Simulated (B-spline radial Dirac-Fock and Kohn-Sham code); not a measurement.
# X-ray scattering factor of Ds¹⁰⁶⁺

System: Ds¹⁰⁶⁺, configuration [He] 2s2 (predicted ground configuration).

Level of theory: Dirac-Fock densities; a radial atomic solver. f₀ is the Fourier transform of the spherical electron density, S the Waller-Hartree incoherent function, and s = sin θ/λ. The electron scattering factor follows from the Mott-Bethe formula f_e = 0.023934 Å⁻¹·(Z − f₀)/s².

| s (Å⁻¹) | f₀ | S | f_e (Å) |
| --- | --- | --- | --- |
| 0 | 4.000 | 0.000 | – |
| 0.09 | 4.000 | 0.001 | 313.211 |
| 0.11 | 4.000 | 0.001 | 209.671 |
| 0.14 | 3.999 | 0.001 | 129.440 |
| 0.17 | 3.999 | 0.002 | 87.786 |
| 0.2 | 3.999 | 0.003 | 63.426 |
| 0.25 | 3.998 | 0.004 | 40.593 |
| 0.3 | 3.997 | 0.006 | 28.190 |
| 0.36 | 3.996 | 0.008 | 19.576 |
| 0.44 | 3.994 | 0.012 | 13.105 |
| 0.53 | 3.991 | 0.018 | 9.032 |
| 0.64 | 3.987 | 0.026 | 6.195 |
| 0.78 | 3.981 | 0.038 | 4.171 |
| 0.95 | 3.972 | 0.057 | 2.812 |
| 1.15 | 3.958 | 0.082 | 1.919 |
| 1.39 | 3.939 | 0.119 | 1.314 |
| 1.69 | 3.911 | 0.174 | 0.889 |
| 2.05 | 3.871 | 0.251 | 0.604 |
| 2.48 | 3.813 | 0.358 | 0.413 |
| 3.01 | 3.731 | 0.506 | 0.281 |
| 3.65 | 3.617 | 0.702 | 0.191 |
| 4.43 | 3.460 | 0.953 | 0.130 |
| 5.38 | 3.253 | 1.252 | 0.088 |

f₀ starts at the number of electrons, 4. The sum of ⟨r²⟩ over the electrons is 0.004312 bohr². For an ion f_e diverges as s goes to zero, because of the net charge.

Values without a named source are computed, but for edge energies of neutral atoms, which are taken from tables.
